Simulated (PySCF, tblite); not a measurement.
Isomers of C7H12N (doublet state), one GFN2-xTB conformer each. Single-point energies are computed at B3LYP/pcH-1 (PySCF, gas phase, no added dispersion term), electronic only. GFN2-xTB treats the open shell by occupation alone, and not every SCF solution was tested for stability.

Question: Rank them by B3LYP/pcH-1 energy, lowest first (kJ/mol).
A. `[CH3:1][C@@H:2]1[CH:3]=[CH:4][CH2:5][CH2:6][C:7]1[NH2:8]` (doublet state) with C6–C7–N8–H 164° and 36°, C1–C2–C3–C4 -118°, C3–C4–C5–C6 22°, C4–C5–C6–C7 -47°, C5–C6–C7–N8 -148°
B. `[CH2:1]=[C:2][C@@H:3]1[CH2:4][N:5]1[CH:6]([CH3:7])[CH3:8]` (doublet state) with C1–C2–C3–C4 -53°, C4–N5–C6–C7 89°

Answer: A (0.0), B (210.0).

As drawn, the lower has an N–H bond, which the higher lacks; the higher has a three-membered ring, which the lower lacks. GFN2-xTB itself gives, in the same order: 0.0, 142.6. Both levels put the same isomer lowest.

Question: What happens when harmonic zero-point energies from GFN2-xTB frequencies are added?

Answer: 
| SMILES | ZPE (kJ/mol) | electronic (kJ/mol) | with ZPE (kJ/mol) |
| --- | --- | --- | --- |
| C[C@@H]1C=CCC[C]1N | 455.4 | 0.0 | 0.0 |
| C=[C][C@@H]1CN1C(C)C | 443.8 | 210.0 | 198.5 |

The zero-point energies span 11.6 kJ/mol. The order is unchanged.

Wall times with 20 atoms in the input: PySCF (2 runs), 91 s to 1.7 min each. They ran on one thread of Arm Neoverse V1 or Intel Xeon Platinum 8488C. The times give a sense of scale. The hosts were shared with other jobs, which can slow a run.
